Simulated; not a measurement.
`C=C(F)C(F)=C(F)F` + H₂ → `C=C(F)/C(F)=C/F` + H–F  (hydrogenolysis of a C–F bond)

Gas-phase electronic energies from the program, PBE0-D4/def2-TZVP geometries. CCSD(T)/CBS is the MP2 limit (def2-TZVPP, def2-QZVPP) plus CCSD(T) − MP2 in def2-TZVPP, frozen cores. This one scheme is used for every species. Functionals use def2-TZVPP. B3LYP here is the variant with VWN-RPA as its local correlation; programs differ in this. HSE06 is defined as in plane-wave codes. One conformer a species, not always the lowest.

| level | ΔE (kJ/mol) | difference from CCSD(T)/CBS |
| --- | --- | --- |
| LDA (SPW92) | -80.6 | 32.9 |
| PBE-D4 | -89.4 | 24.1 |
| revPBE-D4 | -89.4 | 24.1 |
| BLYP-D4 | -90.7 | 22.8 |
| r2SCAN-D4 | -88.0 | 25.5 |
| B97M-V | -90.9 | 22.6 |
| PBE0-D4 | -97.9 | 15.6 |
| B3LYP-D4 | -97.4 | 16.1 |
| r2SCANh-D4 | -91.6 | 21.9 |
| HSE06-D4 | -97.9 | 15.6 |
| BHLYP-D4 | -104.3 | 9.2 |
| CAM-B3LYP-D4 | -96.6 | 16.9 |
| ωB97X-V | -94.7 | 18.8 |
| ωB97M-V | -97.0 | 16.5 |
| B2PLYP | -103.8 | 9.7 |
| PBE-QIDH | -106.2 | 7.3 |
| PBE | -90.8 | 22.7 |
| revPBE | -93.7 | 19.8 |
| BLYP | -93.8 | 19.7 |
| r2SCAN | -88.4 | 25.1 |
| B3LYP | -99.6 | 13.9 |
| r2SCANh | -92.0 | 21.5 |
| HSE06 | -99.0 | 14.5 |
| BHLYP | -105.9 | 7.6 |
| CAM-B3LYP | -97.8 | 15.7 |
| LC-ωPBE | -99.7 | 13.8 |
| RPA@PBE/def2-TZVPP | -102.2 | 11.3 |
| HF/def2-SVP | -101.4 | 12.1 |
| CCSD(T)/def2-SVP | -86.8 | 26.7 |
| HF/def2-TZVPP | -112.3 | 1.2 |
| MP2/def2-TZVPP | -111.7 | 1.8 |
| SCS-MP2/def2-TZVPP | -110.0 | 3.5 |
| CCSD/def2-TZVPP | -111.1 | 2.4 |
| CCSD(T)/def2-TZVPP | -107.4 | 6.1 |
| HF/def2-QZVPP | -112.9 | 0.6 |
| MP2/def2-QZVPP | -115.4 | -1.9 |
| SCS-MP2/def2-QZVPP | -113.9 | -0.4 |
| HF/CBS(def2) | -113.0 | 0.5 |
| MP2/CBS(def2) | -117.8 | -4.3 |
| CCSD/CBS(def2) | -117.2 | -3.7 |
| CCSD(T)/CBS | -113.5 | 0 |

Largest T1 diagnostic among the species: 0.013.

From r2SCAN to r2SCAN0 (25 % exact exchange), in def2-TZVPP and without D4, ΔE moves by −8.6 kJ/mol. Leaving LDA and LC-ωPBE aside and taking each functional with its dispersion term where it has one, the values spread over 18.2 kJ/mol, from PBE-QIDH to r2SCAN-D4. LDA lies +10.2 kJ/mol from PBE without D4.

CCSD(T)/CBS has its own doubt, a few kJ/mol and more with outer-core shells, so smaller differences from it don't rank the levels.

Wall-clock times of runs on species here (2 to 10 atoms): CCSD(T)/def2-QZVPP single point (2 runs), 0.15 to 0.75 s each on 2 threads; PBE0-D4/def2-TZVPP single point (4 runs), 0.05 to 3 s each on 2 to 8 threads; B3LYP-D4/def2-TZVPP single point (4 runs), 0.1 to 4.9 s each on 2 to 8 threads; wB97X-V/def2-TZVPP single point (4 runs), 0.15 to 8 s each on 2 to 8 threads; CCSD(T)/def2-SVP single point (4 runs), 0.1 to 13 s each on 2 to 8 threads; CCSD(T)/def2-TZVPP single point (4 runs), 0.1 s to 5.9 min each on 2 to 8 threads. The processor was Arm Neoverse V1 (where recorded). Some hosts were shared, and the program was a development build.
